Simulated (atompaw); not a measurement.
Cutoff test, hydrogen, PAW (atompaw)

* Element: hydrogen (H)
* Generator: atompaw 4.2.0.5
* Type: PAW
* Functional: PBE
* Relativity: scalar-relativistic
* Frozen core: none
* Valence charge: 1
* Reference configuration: 1s1
* Partial waves: 1s (bound): rc 1.35 bohr; 1s channel at 4.45 Ry: rc 1.30 bohr; 2p channel at 0.2 Ry: rc 1.35 bohr; 2p channel at 2.5 Ry: rc 1.30 bohr
* Local potential: bessel scheme, radius 1.20 bohr
* Core correction: none
* Augmentation charge: gaussian compensation charge, radius 1.25 bohr; PAW radius 1.35 bohr; waves and projectors: custom polynom2 7 10 vanderbiltortho

The pseudo-atom Hamiltonian at the reference potential is diagonalised in spherical Bessel functions j_l(qr) that vanish at 20 bohr, with q² up to the cutoff. All-electron valence levels (Ry): 1s -0.4772.

How do the lowest levels (Ry) of each channel move with the cutoff, and are there ghosts?

```
cutoff (Ry)     s #1    s #2    p #1    p #2    d #1    d #2    f #1    f #2  Σ f·Δε (mRy)
          8  -0.4612  0.0106  0.0293  0.0998  0.0770  0.1845  0.1190  0.2589          16.0
         10  -0.4698  0.0101  0.0293  0.0998  0.0770  0.1845  0.1190  0.2589           7.4
         12  -0.4741  0.0099  0.0293  0.0998  0.0770  0.1845  0.1190  0.2589           3.1
         18  -0.4770  0.0098  0.0293  0.0998  0.0770  0.1845  0.1190  0.2589           0.2
         21  -0.4772  0.0098  0.0293  0.0998  0.0770  0.1845  0.1190  0.2589           0.1
         25  -0.4772  0.0098  0.0293  0.0998  0.0770  0.1845  0.1190  0.2589           0.0
        400  -0.4772  0.0098  0.0293  0.0998  0.0770  0.1845  0.1190  0.2589           0.0
```

Result: no extra level below or beside the all-electron valence levels (s, p, d, f tested); 10 mRy is reached at 10 Ry and 1 mRy at 18 Ry.

Time and hardware: the atompaw run behind this took 0.27 s of wall time on one thread (processor not recorded).
